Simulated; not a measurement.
Someone proposes this structure and relaxes it. [PH4]+, start shape: square pyramidal with the centre at the apex.

```xyz
5

P      0.0000     0.0000     0.4918
H      1.3184     0.0000    -0.1230
H      0.0000     1.3184    -0.1230
H     -1.3184     0.0000    -0.1230
H      0.0000    -1.3184    -0.1230
```
Charge +1, spin multiplicity 1.

Level of theory: frozen-core CCSD(T)/def2-TZVP, restricted.

After 7 energy evaluations the energy has fallen by 39.3 kcal/mol and the intended bonds are there, in a shape that is four-coordinate with largest angles of 87° and 87°. The end point (C4v): saddle of order 2, 972i, 972i cm⁻¹. The lowest imaginary mode moves mainly H3, H5, H4, H2. The symmetry of the start probably held the run here.
Pushed off the saddle, the structure relaxes by a further 78.6 kcal/mol and now the bonds are those of the previous point, in a shape that is tetrahedral (now against before: H–P 1.40 against 1.48 Å; sorted bond angles differing by up to 51°). The end point (Td): minimum.

Final geometry:
```xyz
5

P      0.0441     0.0000     0.0000
H      0.3461     0.0000    -1.3639
H      0.5863     1.1405     0.5969
H     -1.3424     0.0000     0.1699
H      0.5863    -1.1405     0.5969
```

Bonds are judged by distance (1.2 times the sum of covalent radii, 1.32 for bridging hydrogen, 1.5 where pieces are held stiffly; atoms across a flat four-ring of two O, N, S or halogen bridges, and doubly bridged s-block atoms, are not joined).
